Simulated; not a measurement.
C₃H₄OSi, SMILES `C=C1[SiH2]C1=O`. The species carries charge 0 and has multiplicity 1.

Cartesian coordinates in Å:
```
C -0.068 -1.300 -1.057
C -0.024 -0.255 -0.235
Si 0.524 0.733 1.241
C -0.713 1.043 -0.170
O -1.527 1.664 -0.788
H -0.725 -1.303 -1.923
H 0.543 -2.185 -0.898
H 1.889 1.316 1.237
H 0.101 0.287 2.593
```

Task: List the harmonic frequencies (cm⁻¹, unscaled) at PBE0-D4/def2-TZVP. (Estimate.)

Result: the program gave: 32, 217, 259, 311, 376, 562, 634, 667, 733, 758, 841, 924, 1025, 1119, 1441, 1699, 1830, 2213, 2237, 3127, 3214.

Task: Is this a minimum?

Result: Yes, all 21 modes are real.

Task: Give the ideal-gas thermochemistry at 298.15 K and 1 bar (rigid rotor, harmonic oscillator; point group Cs, symmetry number 1).

Result: Zero-point energy 144.9 kJ/mol; H(298) − E = 163.8 kJ/mol; entropy 332.5 J/(mol·K), of which translation 164.1, rotation 109.8, vibration 58.6; G(298) − E = 64.7 kJ/mol. Modes under 100 cm⁻¹ are hindered rotations or soft bends, so the harmonic entropy is rough.

Wall-clock times of runs on this molecule (9 atoms): PBE0-D4/def2-TZVP relaxation, 1.9 min; PBE0-D4/def2-TZVP vibrational analysis, 2.5 min. They ran on 2 threads of Arm Neoverse V2. The hosts were shared with other jobs. The program was a development build.
